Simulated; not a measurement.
**Molecular dynamics of CH$_{8}$B$_{2}$N$_{2}$S**

Input file:

```yaml
crystal:
  periodic: [false, false, false]
  atoms:
    - { symbol: B, position_ang: [-2.200787, 0.363374, 0.331739] }
    - { symbol: "N", position_ang: [-0.801427, 0.294394, 0.267817] }
    - { symbol: B, position_ang: [0.027389, -0.554738, -0.580581] }
    - { symbol: "N", position_ang: [-0.53828, -1.444771, -1.505576] }
    - { symbol: S, position_ang: [1.86486, -0.499042, -0.481805] }
    - { symbol: C, position_ang: [2.195051, 0.734233, 0.827168] }
    - { symbol: H, position_ang: [-2.727616, 1.132583, 1.099802] }
    - { symbol: H, position_ang: [-2.877999, -0.344284, -0.378804] }
    - { symbol: H, position_ang: [-0.300537, 0.917107, 0.893922] }
    - { symbol: H, position_ang: [0.009828, -2.050544, -2.101166] }
    - { symbol: H, position_ang: [-1.539532, -1.531424, -1.625311] }
    - { symbol: H, position_ang: [1.770928, 0.425074, 1.794239] }
    - { symbol: H, position_ang: [1.819117, 1.731246, 0.552146] }
    - { symbol: H, position_ang: [3.286205, 0.797491, 0.93511] }
basis:
  gaussian: { orbitals: def2-SVP }
hamiltonian:
  xc: b3lyp
  dispersion: d4
md:
  timestep: 0.5
  n_steps: 100
  ensemble: nvt_langevin
  temperature: 500.0
  initial_velocities: maxwell_boltzmann
  seed: 186057
  friction: 0.001
scf:
  lower_state_search: "off"
```

Launched with:

```bash
$ dft run input.yaml --threads 2 --pin off --max-ram 3072MiB --backend cpu --events-out ev --progress --plain --runs-dir out
```

It starts from a relaxed structure.

Output, in part (step lines, the closing report, with atoms numbered from 0):

```
md step     0: t =     0.00 fs  T =   464.3 K  F+E_penalty+E_count = -16333.02482163 eV  E_kin = 0.840190 eV  (16 SCF iters)
[... lines left out ...]
Total energy: -16332.67479654 eV, -600.2147280883 hartree
Atom 0 at    -2.186999     0.416858     0.478442 Å, force    -0.192618    -0.456881    -0.372170 eV/Å
Atom 1 at    -0.815571     0.370508     0.132818 Å, force    -1.221620    -0.509486    -0.666307 eV/Å
Atom 2 at     0.004762    -0.507069    -0.708292 Å, force     0.211347    -0.886265     0.644134 eV/Å
Atom 3 at    -0.445214    -1.559787    -1.559743 Å, force    -1.424225     1.174000     0.530075 eV/Å
Atom 4 at     1.811958    -0.563535    -0.421596 Å, force     0.704551     0.407504     0.089786 eV/Å
Atom 5 at     2.266559     0.759800     0.801184 Å, force    -1.892237     0.474996     0.000003 eV/Å
Atom 6 at    -2.648581     1.362863     1.118693 Å, force     0.335622    -0.418762    -0.207165 eV/Å
Atom 7 at    -2.919868    -0.499016     0.115591 Å, force     0.167137     0.304682     0.116358 eV/Å
Atom 8 at    -0.349824     1.164814     0.502257 Å, force     0.951334     0.784504     0.382695 eV/Å
Atom 9 at     0.091332    -2.022694    -2.272315 Å, force     0.374709    -0.136661    -0.005914 eV/Å
Atom 10 at    -1.456698    -1.665141    -1.692657 Å, force     0.454234    -0.001330    -0.057013 eV/Å
Atom 11 at     1.983557     0.485326     1.852210 Å, force     0.346183     0.002297    -0.681449 eV/Å
Atom 12 at     1.726427     1.729844     0.561658 Å, force     0.630542    -0.810486     0.132680 eV/Å
Atom 13 at     3.330296     0.916688     0.692189 Å, force     0.555042     0.071889     0.094287 eV/Å
Dipole moment:     0.087942     0.133682    -0.124154 e Å
```

The steps, from the saved trajectory:

| time (fs) | T (K) | potential energy less start (eV) |
| --- | --- | --- |
| 0 | 464 | 0.000 |
| 1.5 | 368 | 0.150 |
| 3 | 327 | 0.236 |
| 4.5 | 334 | 0.219 |
| 6 | 240 | 0.382 |
| 7.5 | 198 | 0.462 |
| 9 | 233 | 0.403 |
| 10.5 | 194 | 0.459 |
| 12 | 200 | 0.446 |
| 13.5 | 232 | 0.384 |
| 15 | 189 | 0.463 |
| 16.5 | 184 | 0.484 |
| 18 | 215 | 0.428 |
| 19.5 | 175 | 0.500 |
| 21 | 175 | 0.505 |
| 22.5 | 228 | 0.421 |
| 24 | 188 | 0.490 |
| 25.5 | 191 | 0.490 |
| 27 | 235 | 0.406 |
| 28.5 | 199 | 0.473 |
| 30 | 185 | 0.508 |
| 31.5 | 251 | 0.387 |
| 33 | 243 | 0.409 |
| 34.5 | 211 | 0.470 |
| 36 | 257 | 0.390 |
| 37.5 | 255 | 0.396 |
| 39 | 185 | 0.490 |
| 40.5 | 188 | 0.484 |
| 42 | 173 | 0.510 |
| 43.5 | 163 | 0.528 |
| 45 | 197 | 0.477 |
| 46.5 | 204 | 0.458 |
| 48 | 229 | 0.421 |
| 49.5 | 261 | 0.352 |

All steps were run. The mean temperature of the second half is 57 % below the set value. A run of 0.05 ps of so small a system gives no equilibrium averages.

The same pairs are bonded in the first frame and the last. Pairs count as bonded within 1.25 times the sum of covalent radii (0.12 Å more for H–H).

Last frame:

```xyz
14
Properties=species:S:1:pos:R:3
B -2.187 0.417 0.478
N -0.816 0.370 0.133
B 0.005 -0.507 -0.708
N -0.445 -1.560 -1.560
S 1.812 -0.564 -0.422
C 2.267 0.760 0.801
H -2.649 1.363 1.119
H -2.920 -0.499 0.116
H -0.350 1.165 0.502
H 0.091 -2.023 -2.272
H -1.457 -1.665 -1.693
H 1.984 0.485 1.852
H 1.726 1.730 0.562
H 3.330 0.917 0.692
```

Time of the run: 8.6 min on 2 threads of Arm Neoverse N1, with other jobs on the host, peak memory 0.28 GiB.
